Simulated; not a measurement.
Computed with an electronic-structure code on PBE0-D4/def2-TZVP structures; ΔE is electronic, products minus reactants. CCSD(T)/CBS is the MP2 limit (def2-TZVPP, def2-QZVPP) plus CCSD(T) − MP2 in def2-TZVPP, frozen cores. Functionals use def2-TZVPP. For Br outer-core shells are correlated without core-valence functions, which leaves a few kJ/mol of doubt a bond. Scalar relativity is left out up to krypton. One conformer a species, not always the lowest.

`C[Si](O)(F)[SiH3]` + `[F][AlH][Br]` → `C[SiH](O)[SiH3]` + `[F][Al]([F])[Br]`  (redistribution)

`C[Si](O)(F)[SiH3]`:

Cartesian coordinates in Å:
```
C 1.444 0.247 0.926
Si -0.355 0.141 0.477
O -1.056 1.620 0.380
F -1.062 -0.698 1.653
Si -0.809 -0.914 -1.564
H 1.884 -0.750 0.998
H 1.574 0.740 1.894
H 1.999 0.813 0.174
H -0.924 2.243 1.097
H -0.273 -2.302 -1.544
H -0.149 -0.174 -2.673
H -2.273 -0.967 -1.820
```

`[F][AlH][Br]`:

Z-matrix (Å, degrees):
```
Al
F 1 1.641
Br 1 2.237 2 117.7
H 1 1.563 2 119.7 3 -180.0
```

`C[SiH](O)[SiH3]`:

Z-matrix (Å, degrees):
```
C
Si 1 1.869
H 1 1.092 2 111.1
H 1 1.094 2 111.1 3 -120.6
H 1 1.094 2 110.3 3 120.0
O 2 1.657 1 112.1 3 59.1
Si 2 2.342 1 111.5 3 -59.2
H 2 1.496 1 107.9 3 -179.7
H 6 0.958 2 117.6 1 68.6
H 7 1.489 2 110.9 1 59.8
H 7 1.488 2 111.5 1 -178.9
H 7 1.490 2 109.3 1 -59.2
```

`[F][Al]([F])[Br]`:

Cartesian coordinates in Å:
```
F 0.671 0.423 -1.511
Al -0.074 0.029 -0.114
F -1.705 -0.021 -0.077
Br 1.108 -0.432 1.702
```

CCSD(T)/CBS gives -16.9 kJ/mol.

Question: Another level gave -14.5 kJ/mol. Which?
A. r2SCAN-D4/def2-TZVPP
B. B97M-V/def2-TZVPP
C. ωB97M-V/def2-TZVPP
D. MP2/def2-TZVPP

Answer: A. r2SCAN-D4 -14.5, B97M-V -5.3, ωB97M-V -10.1, MP2/def2-TZVPP -19.6 kJ/mol.

Largest T1 diagnostic among the species: 0.012.

Leaving LDA and LC-ωPBE aside and taking each functional with its dispersion term where it has one, the values, not all of them listed here, spread over 10.3 kJ/mol, from revPBE-D4 to B97M-V. LDA lies +6.9 kJ/mol from PBE without D4. At CCSD(T), def2-SVP lies −10.3 kJ/mol from the extrapolated value and def2-TZVPP +0.1 kJ/mol.

CCSD(T)/CBS has its own doubt, a few kJ/mol and more with outer-core shells, so smaller differences from it don't rank the levels.

Wall times of runs on species here (4 to 12 atoms): revPBE-D4/def2-TZVPP single point (4 runs), 0.45 to 2.2 s each on 2 to 4 threads; PBE0-D4/def2-TZVPP single point (4 runs), 0.6 to 3.6 s each on 2 to 4 threads; LC-wPBE/def2-TZVPP single point, 3 s on 4 threads; wB97M-V/def2-TZVPP single point (4 runs), 2.2 to 14 s each on 2 to 4 threads; PBE0-D4/def2-TZVP relaxation (4 runs), 4.5 to 29 s each on 2 to 4 threads; PBE0-D4/def2-TZVP vibrational analysis (4 runs), 14 s to 2.9 min each on 2 to 4 threads. The processor was Arm Neoverse V1 (where recorded). Some hosts were shared with other jobs. The program was a development build.
